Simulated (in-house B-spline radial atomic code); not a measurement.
The outermost shell (largest non-relativistic mean radius) with and without relativity; Dirac values are averaged over j. Computed with a B-spline radial code for spherical atoms: non-relativistic Hartree-Fock and Dirac-Hartree-Fock, averages of the configuration (point nuclei without relativity, finite nuclei with it).

For ions that NIST doesn't list, the configuration is carried over from the isoelectronic series.

| ion | configuration | outermost shell | radius non-relativistic (bohr) | radius Dirac (bohr) | radius change (%) | level non-relativistic (eV) | level Dirac (eV) | spin-orbit splitting (eV) |
| --- | --- | --- | --- | --- | --- | --- | --- | --- |
| C3+ | [He] 2s1 | 2s | 1.28 | 1.2793 | -0.052441 | -64.355 | -64.385 | - |
| F3+ | [He] 2s2 2p2 | 2s | 0.87986 | 0.87874 | -0.12659 | -102.207 | -102.34 | - |
| Co3+ | [Ar] 3d6 | 3d | 0.92532 | 0.92892 | 0.38837 | -56.191 | -55.837 | 0.22413 |
| Ru3+ | [Kr] 4d5 | ? | ? | ? | ? | ? | ? | ? |
| Pm3+ | [Xe] 4f4 | 5p | 1.6573 | 1.6241 | -2.0064 | -54.166 | -55.166 | 3.8673 |
| At3+ | [Xe] 4f14 5d10 6s2 6p2 | ? | ? | ? | ? | ? | ? | ? |
| Ts3+ | [Rn] 5f14 6d10 7s2 7p2 | 7p | 2.617 | 2.4158 | -7.6884 | -32.758 | -35.476 | 11.444 |

Task: Fill in the row of Ru3+.

Result: outermost shell: 4d; radius non-relativistic (bohr): 1.4221; radius Dirac (bohr): 1.4337; radius change (%): 0.81431; level non-relativistic (eV): -44.656; level Dirac (eV): -44.073; spin-orbit splitting (eV): 0.40289.

Task: Fill in the row of At3+.

Result: outermost shell: 6p; radius non-relativistic (bohr): 2.3519; radius Dirac (bohr): 2.2681; radius change (%): -3.563; level non-relativistic (eV): -35.987; level Dirac (eV): -36.972; spin-orbit splitting (eV): 4.2302.

Time and hardware: 14 timed runs behind this needed 0.02 to 1.9 s of wall time each (median 0.25 s), on one thread (processor not recorded).
